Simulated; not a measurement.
An input meant for C13H11IO3S⁻, that is dibenziodolium mesylate with one electron more (charge -1, doublet; with a point charge).

```yaml
crystal:
  periodic: [true, true, true]
  atoms:
    - {symbol: C, position_ang: [-5.173321, 0.735361, -1.316392]}
    - {symbol: S, position_ang: [-3.385955, 0.615935, -1.545592]}
    - {symbol: O, position_ang: [-2.980610, 1.763264, -2.400075]}
    - {symbol: O, position_ang: [-2.865568, 0.823221, -0.069285]}
    - {symbol: O, position_ang: [-3.078106, -0.758612, -2.018462]}
    - {symbol: H, position_ang: [-5.634405, 0.627397, -2.315382]}
    - {symbol: H, position_ang: [-5.496000, -0.080730, -0.645044]}
    - {symbol: H, position_ang: [-5.403911, 1.725603, -0.883801]}
    - {symbol: C, position_ang: [0.930129, 2.650258, -1.392218]}
    - {symbol: C, position_ang: [2.271707, 2.342425, -1.108122]}
    - {symbol: C, position_ang: [2.597742, 1.214715, -0.347331]}
    - {symbol: C, position_ang: [1.585240, 0.366239, 0.154531]}
    - {symbol: C, position_ang: [0.256422, 0.731688, -0.151352]}
    - {symbol: C, position_ang: [-0.110378, 1.838431, -0.908465]}
    - {symbol: I, position_ang: [-1.170693, -0.638337, 0.667601]}
    - {symbol: C, position_ang: [0.657303, -1.569669, 1.333967]}
    - {symbol: C, position_ang: [0.727205, -2.749055, 2.080975]}
    - {symbol: C, position_ang: [1.990349, -3.235312, 2.454818]}
    - {symbol: C, position_ang: [3.153529, -2.538482, 2.080029]}
    - {symbol: C, position_ang: [3.068352, -1.358736, 1.331997]}
    - {symbol: C, position_ang: [1.808940, -0.851688, 0.943833]}
    - {symbol: H, position_ang: [0.675497, 3.529127, -2.002981]}
    - {symbol: H, position_ang: [3.075521, 2.987879, -1.492481]}
    - {symbol: H, position_ang: [3.651553, 0.978139, -0.138861]}
    - {symbol: H, position_ang: [-1.162123, 2.059172, -1.148695]}
    - {symbol: H, position_ang: [-0.183496, -3.294418, 2.373746]}
    - {symbol: H, position_ang: [2.066637, -4.163243, 3.041389]}
    - {symbol: H, position_ang: [4.140661, -2.923906, 2.375716]}
    - {symbol: H, position_ang: [3.987770, -0.826646, 1.045937]}
basis:
  gaussian: {orbitals: def2-mTZVPP, fitting: {mean_field: def2-universal-jkfit}, point_charges: [{charge: -1.00, position_ang: [7.992, -0.670, -0.228]}]}
total_charge: -1
magnetization: {spin_polarized: true, initial_magnetization: 1}
hamiltonian: {xc: {name: r2SCAN50}, dispersion: d3bj}
scf: {omitted_lower_state_checks: [starts]}
```

```sh
$ dft run in.yaml --threads 2 --pin off --events-out ev --progress --plain --max-ram 20480MiB --backend cuda --devices 0, --max-vram 18GiB
```

Predict how the program answers.

The program refused the input. The species is marked periodic without a cell.
```
Error: YAML parse error: error: line 2 column 3: crystal: missing field `lattice` (a structure is typed as `lattice` and `atoms`, a molecule's as `atoms` in Å alone, or read from a run's directory, `checkpoint`)
 --> <input>:2:3
1 | crystal:
2 |   periodic: [true, true, true]
3 |   atoms:
4 |     - {symbol: C, position_ang: [-5.173321, 0.735361, -1.316392]}
```

Run time: the run behind this (29 atoms in its input) lasted 0.05 s of wall time on one NVIDIA H100 GPU, with 2 threads of AMD EPYC 7R13. The host and GPU were shared with other jobs. The program was a development build.
